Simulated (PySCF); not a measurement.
C$_{3}$H$_{3}$, doublet, at a GFN2-xTB geometry; B3LYP/6-31G*, IEF-PCM(water) (PySCF).

Starting point, a job that works:

Here is a job for PySCF.
```python
from pyscf import gto, scf, dft, solvent

mol = gto.Mole()
mol.atom = '''
    C     0.00140388   -0.01899720    0.10918779
    C     0.01684836   -0.22799011    1.31038999
    C    -0.01571971    0.21271738   -1.22260886
    H     0.03012627   -0.40766541    2.34308704
    H     0.89984787    0.24626573   -1.78481618
    H    -0.94516933    0.36701923   -1.74008438
'''
mol.basis = '6-31g*'
mol.spin = 1
mol.verbose = 4
mol.build()

mf = dft.UKS(mol)
mf.xc = 'b3lyp'
mf = mf.PCM()
mf.with_solvent.method = 'IEF-PCM'
mf.with_solvent.eps = 78.3553
mf.kernel()
```

It converges to -116.00162 Eh.

Edit:
```diff
 mf.with_solvent.method = 'IEF-PCM'
-mf.with_solvent.eps = 78.3553
+mf.with_solvent.eps = 1.78
 mf.kernel()
```

What does the program do after this edit?

The optical dielectric constant of water was typed for the static one. The run ends without an error, but with the wrong result: -115.99899 Eh against -116.00162 Eh for the correct input (1.65 kcal/mol).

Edit:
```diff
 mf = mf.PCM()
-mf.with_solvent.method = 'IEF-PCM'
+mf.with_solvent.method = 'IEFPCM-SMD'
 mf.with_solvent.eps = 78.3553
```

Predict the outcome of the edited job.

The model's name is misspelt. The program stops before any SCF cycle: `RuntimeError: Unknown implicit solvent model: IEFPCM-SMD`.
